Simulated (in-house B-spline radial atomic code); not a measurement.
**Ionising neutral californium with different functionals**

Computed with a B-spline radial code for spherical atoms: scalar-relativistic (spin-free X2C) Hamiltonian, Fermi nucleus of rms radius 5.84348 fm, spin-polarised at highest spin, spherical fractional occupations for the functionals, the average over the highest-spin determinants for Hartree-Fock. The ionisation energy is the difference of two self-consistent energies, [Rn] 5f10 7s2 → [Rn] 5f10 7s1, without Breit or QED terms; ε is the level of the shell that loses the electron (its least bound occupied spin orbital). There is no spin-orbit coupling in this Hamiltonian.

Hybrids are left out here: with spherical fractional occupations of an open shell their exact exchange keeps a self-interaction that integer-occupation calculations don't have.

| method | rung | ΔSCF (eV) | -ε(7s) (eV) |
| --- | --- | --- | --- |
| Hartree-Fock | Hartree-Fock | 5.08 | 5.29 |
| LDA VWN5 | LDA | 6.51 | 4.05 |
| LDA PW92 | LDA | 6.51 | 4.05 |
| LDA exchange-only | LDA | 5.43 | 3.18 |
| PBE | GGA | 6.24 | 3.85 |
| PBEsol | GGA | 6.22 | 3.88 |
| BLYP | GGA | 6.31 | 3.78 |
| RPBE | GGA | 6.16 | 3.77 |
| PW91 | GGA | 6.27 | 3.89 |
| BP86 | GGA | 6.40 | 4.02 |
| AM05 | GGA | 6.17 | 3.82 |
| OLYP | GGA | 6.01 | 3.52 |
| TPSS | meta-GGA | 6.03 | 3.78 |
| SCAN | meta-GGA | 6.20 | 4.08 |
| r2SCAN | meta-GGA | 5.99 | 3.93 |
| M06-L | meta-GGA | 6.32 | 3.89 |
| revTPSS | meta-GGA | 6.05 | 3.82 |

Q: How do they compare with the NIST value?

A: NIST lists 6.282 eV (measured, ground level to ground level). Errors run from -1.20 to +0.23 eV; PW91 is closest (-0.01 eV), but part of that can be cancellation, since the calculations leave out spin-orbit coupling, Breit-QED terms, multiplet and fine-structure energies. Hartree-Fock also lacks correlation.

Timing: 17 timed runs behind this needed 0.59 to 4.2 s of wall time each (median 0.69 s), on one thread (processor not recorded).
